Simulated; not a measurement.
Values are calculated unless marked as measured or tabulated.
All-electron atom: Ir3+ in [Kr] 4d10 4f14 5s1.75 5p6 5d6 6p0.25 (fractional occupations, a model configuration). Code: a radial shooting solver on a logarithmic mesh with Libxc functionals. Model: Dirac Kohn-Sham, PBE, spin-unpolarised, spherical densities, finite nucleus; open shells are shared between the two j in proportion to 2j + 1; Fermi nuclear charge, rms radius 5.4032 fm.

Radial electron density D(r) = 4 pi r^2 rho(r):

```
   r/bohr * D(r) (the largest magnitude, 142, reaches the edge; | marks zero)
 0.001394 |     *
 0.001623 |      *
 0.001889 |        *
   0.0022 |          *
 0.002561 |             *
 0.002981 |               *
  0.00347 |                   *
  0.00404 |                      *
 0.004703 |                          *
 0.005475 |                              *
 0.006374 |                                 *
 0.007421 |                                     *
 0.008639 |                                       *
  0.01006 |                                         *
  0.01171 |                                          *
  0.01363 |                                         *
  0.01587 |                                        *
  0.01847 |                                      *
   0.0215 |                                     *
  0.02503 |                                     *
  0.02914 |                                       *
  0.03393 |                                           *
   0.0395 |                                                *
  0.04598 |                                                    *
  0.05353 |                                                      *
  0.06232 |                                                    *
  0.07255 |                                                *
  0.08378 |                                            *
  0.09754 |                                          *
   0.1136 |                                            *
   0.1322 |                                                *
   0.1539 |                                                  *
   0.1792 |                                             *
   0.2086 |                                     *
   0.2428 |                             *
   0.2827 |                          *
   0.3291 |                             *
   0.3831 |                               *
    0.446 |                              *
   0.5192 |                       *
   0.6044 |                *
   0.7036 |           *
   0.8191 |        *
   0.9536 |      *
     1.11 |     *
    1.292 |    *
    1.505 |  *
    1.752 | *
    2.039 |*
    2.374 |*
    2.763 *
    3.217 *
    3.745 *
     4.36 *
    5.076 *
    5.909 *
    6.879 *
```

D(r) has 4 maxima, at r = 0.0119, 0.0535, 0.149, 0.392 bohr, and minima at 0.0231, 0.0960, 0.278 bohr, inside which lie 2.02, 11.05, 30.06 electrons.

The calculation behind this needed 0.24 s of wall time on one thread of Arm Neoverse N1. The host was shared, so the time is rough.
